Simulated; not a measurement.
Values are calculated unless marked as measured or tabulated.
How relativity changes the ionisation of the protactinium ion Pa2+ ([Rn] 5f2 6d1) to Pa3+ ([Rn] 5f2). Spin-unpolarised spherical Kohn-Sham, PBE, point nucleus unless stated (finite: rms radius 5.6995 fm), a radial shooting solver on a logarithmic mesh with Libxc functionals. A level marked "c x" has the speed of light scaled by that factor and shares open shells by 2j + 1; other Dirac levels either fill j = l - 1/2 first or share by 2j + 1.

| level | E(Pa2+) (hartree) | E(Pa3+) (hartree) | IE (eV) | HOMO | <r> HOMO (bohr) |
|---|---|---|---|---|---|
| non-rel. | -25010.5813 | -25009.8873 | 18.886 | 6d | 2.695 |
| scalar-rel. | -27205.2366 | -27204.5792 | 17.887 | 6d | 2.804 |
| scalar-rel., finite nucleus | -27189.9119 | -27189.2546 | 17.888 | 6d | 2.803 |
| Dirac, 2j+1 shares | -27301.3294 | -27300.6735 | 17.849 | 6d5/2 | 2.856 |
| Dirac, low j first | -27301.3737 | -27300.7050 | 18.197 | 6d3/2 | 2.759 |
| Dirac, 2j+1 shares, finite nucleus | -27285.7155 | -27285.0594 | 17.851 | 6d5/2 | 2.855 |
| Dirac, c x 0.85 | -28643.3543 | -28642.7100 | 17.532 | 5f7/2 | 1.701 |
| Dirac, c x 1.25 | -26334.1025 | -26333.4336 | 18.200 | 6d5/2 | 2.794 |
| Dirac, c x 5 | -25082.6563 | -25081.9639 | 18.842 | 6d5/2 | 2.700 |

NIST Atomic Spectra Database: 18.6 eV (semi-empirical). The relativistic part of the total energy of Pa2+ is -2275 hartree (Dirac, 2j+1 shares, finite nucleus), 9.1 % of the non-relativistic value. Spin polarisation and multiplet splitting of open shells are left out at every level.

Beside tabulated values, note that relativity, absent from the non-relativistic runs, is large for the heavy elements, and spin-unpolarised runs miss the spin-polarisation part of the exchange energy of open shells, and scalar-relativistic runs lack spin-orbit coupling.

Timing: 18 timed runs behind this took 0.12 to 0.23 s of wall time each (median 0.2 s), on one thread (processor not recorded).
